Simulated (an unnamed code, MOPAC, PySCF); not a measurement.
The scaffold BH2-X carries different groups X. All species are isolated molecules in the gas phase. One relaxed conformer stands for each flexible species; it need not be the lowest. Strings in code marks are SMILES.

Quantity: vertical ionisation energy (energy after one electron is removed minus that of the parent at the parent's geometry), in eV.

Level 1: frozen-core CCSD(T)/cc-pVTZ // M06-2X/def2-TZVP (unnamed code)
Level 2: frozen-core MP2/cc-pVTZ // M06-2X/def2-TZVP (unnamed code)
Level 3: PBE/6-31G* // M06-2X/def2-TZVP (PySCF)
Level 4: minus the HOMO energy of AM1 // M06-2X/def2-TZVP (MOPAC)

```
species        level 2  level 3  level 4
-------------  -------  -------  -------
`BC#CC`          10.31     9.36    10.14
`BC#C`           11.11    10.22    10.58
`BSC`            10.19    10.02     9.86
`BC`             12.20    11.29    11.06
`BC(F)F`         12.02    10.81    11.26
`BC(=O)O`        11.15    10.32    11.10
`[BH2][AlH2]`     9.91     9.56     9.77
`BCl`            11.76    11.06    11.06
```

Question: What does level 1 give for each, and how far do the other levels lie from it on average?

Answer: 
- `BC#CC`: 10.01
- `BC#C`: 10.80
- `BSC`: 10.11
- `BC`: 12.13
- `BC(F)F`: 11.98
- `BC(=O)O`: 10.71
- `[BH2][AlH2]`: 9.94
- `BCl`: 11.51
Mean absolute difference from level 1, which has limits of its own, over these rows (drawn at random from the members that have all these levels): level 2 0.188 eV, level 3 0.57 eV, level 4 0.424 eV.
